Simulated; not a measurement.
Bk+, configuration [Rn] 5f6.5 6d2.5 7s1 (fractional occupations, a model configuration). Method: Dirac Kohn-Sham, BLYP, spin-unpolarised, spherical densities, point nucleus; open shells are shared between the two j in proportion to 2j + 1; computed with a radial shooting solver on a logarithmic mesh with Libxc functionals.

Normalised radial functions P(r) = r R(r) (large component), r in bohr:

r	6p1/2	5f5/2	6d3/2
0.002498	0.0358	0.0000	0.0002
0.004005	0.0565	0.0000	0.0006
0.00642	0.0891	0.0001	0.0018
0.01038	0.1364	0.0003	0.0056
0.01663	0.1842	0.0013	0.0162
0.02667	0.1845	0.0064	0.0427
0.04275	0.0534	0.0275	0.0943
0.06854	-0.1958	0.1000	0.1486
0.1099	-0.2157	0.2779	0.1017
0.1762	0.2372	0.5068	-0.1149
0.2847	0.2193	0.4140	-0.1810
0.4565	-0.5065	-0.2869	0.1844
0.7318	0.0059	-0.9702	0.2580
1.173	0.9668	-0.8892	-0.3224
1.881	0.6589	-0.4157	-0.6979
3.015	0.1324	-0.1055	-0.5221
4.834	0.0065	-0.0122	-0.1899
7.813	0.0000	-0.0004	-0.0247

6p1/2: eigenvalue -47.177 eV, 4 radial nodes at r = 0.0477, 0.142, 0.328, 0.730 bohr, <r> = 1.44 bohr, 90 % of the charge inside 2.06 bohr. 5f5/2: eigenvalue -20.743 eV, 1 radial node at r = 0.389 bohr, <r> = 1.11 bohr, 90 % of the charge inside 1.74 bohr. 6d3/2: eigenvalue -9.939 eV, 3 radial nodes at r = 0.141, 0.372, 0.930 bohr, <r> = 2.49 bohr, 90 % of the charge inside 3.81 bohr.

Time and hardware: the calculation behind this took 0.38 s (wall time) on one thread (processor not recorded).
